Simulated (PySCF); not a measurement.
C₂H₈FGaS (SMILES S.[CH3][Ga]([CH3])[F]), singlet, at a GFN2-xTB geometry (such geometries of metal compounds can be far from the true shape), atoms displaced at random by about 0.08 Å a coordinate; HF/STO-3G, gradient by finite differences in PySCF.

Input for PySCF:
```python
from pyscf import gto, scf

mol = gto.Mole()
mol.atom = '''
    Ga    0.29840898    0.44491774    0.46665778
    F     1.60623816   -0.35628590   -0.56756745
    C     0.16860124   -0.75417168    1.89089461
    H    -1.01755763   -0.81334950    2.47200381
    H     0.39713738   -0.11276901    2.99198237
    H     0.73414403   -1.64379625    2.08833462
    C    -0.24219671    2.10661745   -0.30939500
    H    -1.21644855    2.23523172   -0.39659906
    H     0.32444747    2.33031301   -1.43055987
    H     0.03319259    2.98544625    0.31393353
    S    -1.19758552   -1.21044971   -1.17761521
    H    -0.63687292   -0.61670570   -2.14674357
    H    -0.41150160   -2.24002121   -0.98343137
'''
mol.basis = 'sto-3g'
mol.verbose = 4
mol.build()

mf = scf.RHF(mol)
mf.conv_tol = 1e-11
mf.kernel()
scan, done = mf.as_scanner(), []
scan.scf_summary = {}
def energy(d):
    c = mol.atom_coords()
    c[11, 2] += d
    e = scan(mol.set_geom_(c, unit='Bohr', inplace=False))
    done.append(scan.converged)
    return e
h = 1e-3
fd = (energy(h) - energy(-h)) / (2 * h)
print('dE/dx =', fd)
```

### Question
What does PySCF print? Leave out banner, timings and long lists.

### Answer

```
PySCF version 2.14.0

[INPUT] verbose = 4
[INPUT] num. atoms = 13
[INPUT] num. electrons = 76
[INPUT] charge = 0
[INPUT] spin (= nelec alpha-beta = 2S) = 0
[INPUT] symmetry False subgroup None
[INPUT] Mole.unit = angstrom
[INPUT] Symbol           X                Y                Z      unit          X                Y                Z       unit  Magmom
[INPUT]  1 Ga     0.298408980000   0.444917740000   0.466657780000 AA    0.563911245311   0.840772676560   0.881855398098 Bohr   0.0
[INPUT]  2 F      1.606238160000  -0.356285900000  -0.567567450000 AA    3.035350213225  -0.673282773044  -1.072547037718 Bohr   0.0
[INPUT]  3 C      0.168601240000  -0.754171680000   1.890894610000 AA    0.318610167862  -1.425177926103   3.573272943316 Bohr   0.0
[INPUT]  4 H     -1.017557630000  -0.813349500000   2.472003810000 AA   -1.922905236662  -1.537007798552   4.671410179781 Bohr   0.0
[INPUT]  5 H      0.397137380000  -0.112769010000   2.991982370000 AA    0.750480882027  -0.213102544238   5.654027248827 Bohr   0.0
[INPUT]  6 H      0.734144030000  -1.643796250000   2.088334620000 AA    1.387331152684  -3.106324717087   3.946380488248 Bohr   0.0
[INPUT]  7 C     -0.242196710000   2.106617450000  -0.309395000000 AA   -0.457685450171   3.980930029730  -0.584671814310 Bohr   0.0
[INPUT]  8 H     -1.216448550000   2.235231720000  -0.396599060000 AA   -2.298754604124   4.223975775740  -0.749463604660 Bohr   0.0
[INPUT]  9 H      0.324447470000   2.330313010000  -1.430559870000 AA    0.613116860108   4.403653373411  -2.703366359093 Bohr   0.0
[INPUT] 10 H      0.033192590000   2.985446250000   0.313933530000 AA    0.062724904465   5.641675772110   0.593248393018 Bohr   0.0
[INPUT] 11 S     -1.197585520000  -1.210449710000  -1.177615210000 AA   -2.263108643545  -2.287418439459  -2.225370227022 Bohr   0.0
[INPUT] 12 H     -0.636872920000  -0.616705700000  -2.146743570000 AA   -1.203515394952  -1.165404872458  -4.056757406971 Bohr   0.0
[INPUT] 13 H     -0.411501600000  -2.240021210000  -0.983431370000 AA   -0.777625323820  -4.233026600117  -1.858415951606 Bohr   0.0

nuclear repulsion = 472.517252108355
number of shells = 30
number of NR pGTOs = 150
number of NR cGTOs = 50
basis = sto-3g
ecp = {}

******** <class 'pyscf.scf.hf.RHF'> ********
method = RHF
initial guess = minao
damping factor = 0
level_shift factor = 0
DIIS = <class 'pyscf.scf.diis.CDIIS'>
diis_start_cycle = 1
diis_space = 8
diis_damp = 0
SCF conv_tol = 1e-11
SCF conv_tol_grad = None
SCF max_cycles = 50
direct_scf = True
direct_scf_tol = 1e-13
Set gradient conv threshold to 3.16228e-06
Initial guess from minao.
init E= -2468.60664976154
  HOMO = -0.45891356266087  LUMO = -0.161077854853384  gap/eV = 8.10452
cycle= 1 E= -2471.20998145081  delta_E= -2.6  |g|= 0.62  |ddm|= 3.91
  HOMO = 0.0223765076482141  LUMO = 0.340485566896777  gap/eV = 8.65619
cycle= 2 E= -2471.44668035786  delta_E= -0.237  |g|= 0.133  |ddm|=  1.6
  HOMO = -0.236261289775508  LUMO = 0.266282205162818  gap/eV = 13.67491
cycle= 3 E= -2471.45489460386  delta_E= -0.00821  |g|= 0.0408  |ddm|= 0.25
  HOMO = -0.25083829356472  LUMO = 0.259631531303309  gap/eV = 13.89059
cycle= 4 E= -2471.45615200474  delta_E= -0.00126  |g|= 0.0146  |ddm|= 0.118
  HOMO = -0.250673753109977  LUMO = 0.25938302830664  gap/eV = 13.87935
cycle= 5 E= -2471.45631338271  delta_E= -0.000161  |g|= 0.00501  |ddm|= 0.039
  HOMO = -0.250825294043067  LUMO = 0.259562685679515  gap/eV = 13.88836
cycle= 6 E= -2471.45634675542  delta_E= -3.34e-05  |g|= 0.00169  |ddm|= 0.0216
  HOMO = -0.250972744592086  LUMO = 0.259499305421044  gap/eV = 13.89065
cycle= 7 E= -2471.45635155025  delta_E= -4.79e-06  |g|= 0.000747  |ddm|= 0.00851
  HOMO = -0.25098709780374  LUMO = 0.259536485211172  gap/eV = 13.89205
cycle= 8 E= -2471.45635261246  delta_E= -1.06e-06  |g|= 0.00041  |ddm|= 0.00374
  HOMO = -0.25098887394495  LUMO = 0.259553971609584  gap/eV = 13.89258
cycle= 9 E= -2471.45635306221  delta_E= -4.5e-07  |g|= 0.000143  |ddm|= 0.00324
  HOMO = -0.251001660921517  LUMO = 0.259565570200755  gap/eV = 13.89324
cycle= 10 E= -2471.45635311654  delta_E= -5.43e-08  |g|= 3.35e-05  |ddm|= 0.00133
  HOMO = -0.251003652809034  LUMO = 0.259564956290596  gap/eV = 13.89328
cycle= 11 E= -2471.45635311836  delta_E= -1.81e-09  |g|= 1.1e-05  |ddm|= 0.000198
  HOMO = -0.251006693146914  LUMO = 0.259563718724005  gap/eV = 13.89333
cycle= 12 E= -2471.45635311854  delta_E= -1.82e-10  |g|= 4.31e-06  |ddm|= 5.25e-05
  HOMO = -0.251005204718935  LUMO = 0.259564224928909  gap/eV = 13.89330
cycle= 13 E= -2471.45635311855  delta_E= -1.59e-11  |g|= 2.16e-06  |ddm|= 1.79e-05
  HOMO = -0.251005568681815  LUMO = 0.25956410975178  gap/eV = 13.89331
cycle= 14 E= -2471.45635311857  delta_E= -1.91e-11  |g|= 7.11e-07  |ddm|= 1.32e-05
  HOMO = -0.251005497366949  LUMO = 0.259564118018938  gap/eV = 13.89331
cycle= 15 E= -2471.45635311858  delta_E= -3.18e-12  |g|= 2.66e-07  |ddm|= 4.1e-06
  HOMO = -0.251005511198627  LUMO = 0.259564117230556  gap/eV = 13.89331
Extra cycle  E= -2471.45635311858  delta_E= -2.27e-12  |g|= 1.61e-07  |ddm|= 7.03e-07
converged SCF energy = -2471.45635311858
Create scanner for <class 'pyscf.scf.hf.RHF'>

WARN: Mole.unit (angstrom) is changed to Bohr

New geometry
   1 Ga     0.298408980000   0.444917740000   0.466657780000 AA    0.563911245311   0.840772676560   0.881855398098 Bohr
   2 F      1.606238160000  -0.356285900000  -0.567567450000 AA    3.035350213225  -0.673282773044  -1.072547037718 Bohr
   3 C      0.168601240000  -0.754171680000   1.890894610000 AA    0.318610167862  -1.425177926103   3.573272943316 Bohr
   4 H     -1.017557630000  -0.813349500000   2.472003810000 AA   -1.922905236662  -1.537007798552   4.671410179781 Bohr
   5 H      0.397137380000  -0.112769010000   2.991982370000 AA    0.750480882027  -0.213102544238   5.654027248827 Bohr
   6 H      0.734144030000  -1.643796250000   2.088334620000 AA    1.387331152684  -3.106324717087   3.946380488248 Bohr
   7 C     -0.242196710000   2.106617450000  -0.309395000000 AA   -0.457685450171   3.980930029730  -0.584671814310 Bohr
   8 H     -1.216448550000   2.235231720000  -0.396599060000 AA   -2.298754604124   4.223975775740  -0.749463604660 Bohr
   9 H      0.324447470000   2.330313010000  -1.430559870000 AA    0.613116860108   4.403653373411  -2.703366359093 Bohr
  10 H      0.033192590000   2.985446250000   0.313933530000 AA    0.062724904465   5.641675772110   0.593248393018 Bohr
  11 S     -1.197585520000  -1.210449710000  -1.177615210000 AA   -2.263108643545  -2.287418439459  -2.225370227022 Bohr
  12 H     -0.636872920000  -0.616705700000  -2.146214392789 AA   -1.203515394952  -1.165404872458  -4.055757406971 Bohr
  13 H     -0.411501600000  -2.240021210000  -0.983431370000 AA   -0.777625323820  -4.233026600117  -1.858415951606 Bohr

******** <class 'pyscf.scf.hf.RHF_Scanner'> ********
method = RHF_Scanner
initial guess = minao
damping factor = 0
level_shift factor = 0
DIIS = <class 'pyscf.scf.diis.CDIIS'>
diis_start_cycle = 1
diis_space = 8
diis_damp = 0
SCF conv_tol = 1e-11
SCF conv_tol_grad = None
SCF max_cycles = 50
direct_scf = True
direct_scf_tol = 1e-13
Set gradient conv threshold to 3.16228e-06
init E= -2471.45641217222
  HOMO = -0.25097962927046  LUMO = 0.259587627526639  gap/eV = 13.89324
cycle= 1 E= -2471.45630672222  delta_E= 0.000105  |g|= 7.34e-05  |ddm|= 0.000466
  HOMO = -0.251010687849797  LUMO = 0.259556672525956  gap/eV = 13.89325
cycle= 2 E= -2471.45630672584  delta_E= -3.63e-09  |g|= 2.15e-05  |ddm|= 0.000184
  HOMO = -0.251009312618835  LUMO = 0.259555992582918  gap/eV = 13.89319
cycle= 3 E= -2471.45630672626  delta_E= -4.23e-10  |g|= 5.4e-06  |ddm|= 7.67e-05
  HOMO = -0.251010361261362  LUMO = 0.259555468727654  gap/eV = 13.89320
cycle= 4 E= -2471.45630672629  delta_E= -2.27e-11  |g|= 1.53e-06  |ddm|= 2.19e-05
  HOMO = -0.251010253717646  LUMO = 0.259555393020669  gap/eV = 13.89320
cycle= 5 E= -2471.45630672629  delta_E= -2.73e-12  |g|= 4.63e-07  |ddm|= 4.27e-06
  HOMO = -0.25101013555685  LUMO = 0.259555432290571  gap/eV = 13.89320
Extra cycle  E= -2471.45630672629  delta_E= -5.46e-12  |g|= 2.77e-07  |ddm|= 1.34e-06
converged SCF energy = -2471.45630672629

WARN: Mole.unit (angstrom) is changed to Bohr

New geometry
   1 Ga     0.298408980000   0.444917740000   0.466657780000 AA    0.563911245311   0.840772676560   0.881855398098 Bohr
   2 F      1.606238160000  -0.356285900000  -0.567567450000 AA    3.035350213225  -0.673282773044  -1.072547037718 Bohr
   3 C      0.168601240000  -0.754171680000   1.890894610000 AA    0.318610167862  -1.425177926103   3.573272943316 Bohr
   4 H     -1.017557630000  -0.813349500000   2.472003810000 AA   -1.922905236662  -1.537007798552   4.671410179781 Bohr
   5 H      0.397137380000  -0.112769010000   2.991982370000 AA    0.750480882027  -0.213102544238   5.654027248827 Bohr
   6 H      0.734144030000  -1.643796250000   2.088334620000 AA    1.387331152684  -3.106324717087   3.946380488248 Bohr
   7 C     -0.242196710000   2.106617450000  -0.309395000000 AA   -0.457685450171   3.980930029730  -0.584671814310 Bohr
   8 H     -1.216448550000   2.235231720000  -0.396599060000 AA   -2.298754604124   4.223975775740  -0.749463604660 Bohr
   9 H      0.324447470000   2.330313010000  -1.430559870000 AA    0.613116860108   4.403653373411  -2.703366359093 Bohr
  10 H      0.033192590000   2.985446250000   0.313933530000 AA    0.062724904465   5.641675772110   0.593248393018 Bohr
  11 S     -1.197585520000  -1.210449710000  -1.177615210000 AA   -2.263108643545  -2.287418439459  -2.225370227022 Bohr
  12 H     -0.636872920000  -0.616705700000  -2.147272747211 AA   -1.203515394952  -1.165404872458  -4.057757406971 Bohr
  13 H     -0.411501600000  -2.240021210000  -0.983431370000 AA   -0.777625323820  -4.233026600117  -1.858415951606 Bohr

******** <class 'pyscf.scf.hf.RHF_Scanner'> ********
method = RHF_Scanner
initial guess = minao
damping factor = 0
level_shift factor = 0
DIIS = <class 'pyscf.scf.diis.CDIIS'>
diis_start_cycle = 1
diis_space = 8
diis_damp = 0
SCF conv_tol = 1e-11
SCF conv_tol_grad = None
SCF max_cycles = 50
direct_scf = True
direct_scf_tol = 1e-13
Set gradient conv threshold to 3.16228e-06
init E= -2471.4561887846
  HOMO = -0.251061923225841  LUMO = 0.259508363468246  gap/eV = 13.89333
cycle= 1 E= -2471.4563991876  delta_E= -0.00021  |g|= 0.000147  |ddm|= 0.000932
  HOMO = -0.250999780208329  LUMO = 0.259570288873155  gap/eV = 13.89332
cycle= 2 E= -2471.45639920214  delta_E= -1.45e-08  |g|= 4.3e-05  |ddm|= 0.000368
  HOMO = -0.251002525505026  LUMO = 0.259571644731292  gap/eV = 13.89343
cycle= 3 E= -2471.45639920381  delta_E= -1.67e-09  |g|= 1.08e-05  |ddm|= 0.000153
  HOMO = -0.251000418860839  LUMO = 0.259572692390306  gap/eV = 13.89340
cycle= 4 E= -2471.45639920392  delta_E= -1.14e-10  |g|= 3.03e-06  |ddm|= 4.38e-05
  HOMO = -0.251000635026792  LUMO = 0.25957284030918  gap/eV = 13.89341
cycle= 5 E= -2471.45639920392  delta_E= -1.82e-12  |g|= 9.05e-07  |ddm|= 8.46e-06
  HOMO = -0.251000869125158  LUMO = 0.259572761165531  gap/eV = 13.89342
Extra cycle  E= -2471.45639920392  delta_E= 1.82e-12  |g|= 5.36e-07  |ddm|= 2.61e-06
converged SCF energy = -2471.45639920392
dE/dx = 0.046238812728915946
```
